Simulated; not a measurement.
One change: `CC1[SiH2][SiH2]1` becomes `[SiH3]CC1[SiH2][SiH2]1`.

PBE0-D4/def2-TZVP geometries, multiplicity 1. Each molecule was computed in one conformer, which needn't be the lowest.

| property | `CC1[SiH2][SiH2]1` |
| --- | --- |
| HOMO energy (PBE0/def2-TZVPP) / eV | -6.62 |
| HOMO–LUMO gap (B3LYP/def2-TZVPP) / eV | 6.07 |
| LUMO energy (B3LYP/def2-TZVPP) / eV | -0.36 |
| LUMO energy (PBE0/def2-TZVPP) / eV | -0.16 |
| HOMO energy (B3LYP/def2-TZVPP) / eV | -6.43 |
| size of the dipole moment (ωB97M-V/def2-TZVPP) / D | 0.52 |

Problem. Give the same properties after the change, and the shifts. (Estimate.)

Solution. Computed: 
```json
{"property": "HOMO energy (PBE0/def2-TZVPP) / eV", "`[SiH3]CC1[SiH2][SiH2]1`": "-6.70", "shift": "-0.08"}
{"property": "HOMO–LUMO gap (B3LYP/def2-TZVPP) / eV", "`[SiH3]CC1[SiH2][SiH2]1`": "6.05", "shift": "-0.02"}
{"property": "LUMO energy (B3LYP/def2-TZVPP) / eV", "`[SiH3]CC1[SiH2][SiH2]1`": "-0.45", "shift": "-0.09"}
{"property": "LUMO energy (PBE0/def2-TZVPP) / eV", "`[SiH3]CC1[SiH2][SiH2]1`": "-0.26", "shift": "-0.10"}
{"property": "HOMO energy (B3LYP/def2-TZVPP) / eV", "`[SiH3]CC1[SiH2][SiH2]1`": "-6.50", "shift": "-0.07"}
{"property": "size of the dipole moment (ωB97M-V/def2-TZVPP) / D", "`[SiH3]CC1[SiH2][SiH2]1`": "0.65", "shift": "0.13"}
```

Dipoles are sizes alone; their direction can turn.

B3LYP here is the variant with VWN-RPA as its local correlation; programs differ in this.

Positive LUMOs are unbound, so they and the gaps depend on the basis.

Wall times of runs on species here (12 to 15 atoms): PBE0-D4/def2-TZVPP single point (2 runs), 2.5 to 3.6 s each on 2 to 4 threads, plus one NVIDIA H100 GPU for one of the runs; PBE0-D4/def2-TZVP relaxation (2 runs), 11 to 29 s each on 2 to 4 threads, plus one NVIDIA H100 GPU for one of the runs. They ran on AMD EPYC 7R13 or AMD EPYC 7R43. The hosts and some GPUs were shared with other jobs. The program was a development build.
